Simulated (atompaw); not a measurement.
**gallium (Ga): PAW (atompaw) pseudisation with PBE, scalar-relativistic reference atom.**

The input file (atompaw 4.2.0.5):

```
Ga 31
GGA-PBE scalarrelativistic loggrid 1500 logderivrange -3 5 201
4 4 3 0 0 0
4 1 1
0 0 0
c
c
c
v
c
c
v
c
1
2.20 1.65 1.60 1.25
y
-0.3
n
y
1.25
n
modrrkj vanderbiltortho sinc
2 0 troulliermartins
2.15
2.20
2.20
2.20
PWSCFOUT
UPFDX 0.0125d0 UPFXMIN -7.d0 UPFZMESH 31.d0
END
```

Command:

```bash
atompaw < Ga.input > Ga.log
```

Output (summary file):

```
[... start of the log left out ...]
   4  1      1.0000000E+00 -1.8956760E-01

 Total energy
   Total                    :    -3887.87566036634826
   Valence                  :     -153.26059149993662

 PAW parameters:
       lmax =            1
         rc =    2.2123770706527006
        irc =         1073
   rc_shape =    1.6625361103070269
    rc_vloc =    1.6075783222921074
    rc_core =    1.2598740360438148
   Vloc: Norm-conserving Troullier-Martins with l= 2;e=   0.0000E+00
   Projector type: modified RKKJ projectors + Vanderbilt ortho.
   Sinc^2 compensation charge shape zeroed at   1.6625E+00

 Number of basis functions     4
 No.   n  nodes  l      Energy         Cp coeff         Occ
  1    4    3    0   -0.6577190E+00  0.1150447E+00  0.2000000E+01
  2  999    4    0   -0.3000000E+00 -0.1590417E+00  0.0000000E+00
  3    4    2    1   -0.1895676E+00  0.9188911E+00  0.1000000E+01
  4  999    3    1    0.1250000E+01  0.3358596E-01  0.0000000E+00

 Eigenvalues of overlap operator (in the basis of projectors):
    1       -4.05150725E+02
    2       -2.10290811E+00
    3        1.73396816E+01
    4        6.23481155E+01

The overlap operator has at least one negative eigenvalue!
It might be not positive definite...
Program is stopping.
This probably means that your projectors are too similar
or that your PAW basis is incomplete.
Advice: try to change your input parameters (f.i. : reference energies).
```

The run stopped because the overlap operator built from these waves and projectors is not positive definite.

The run took about 4.9 s on one core of a shared server CPU.
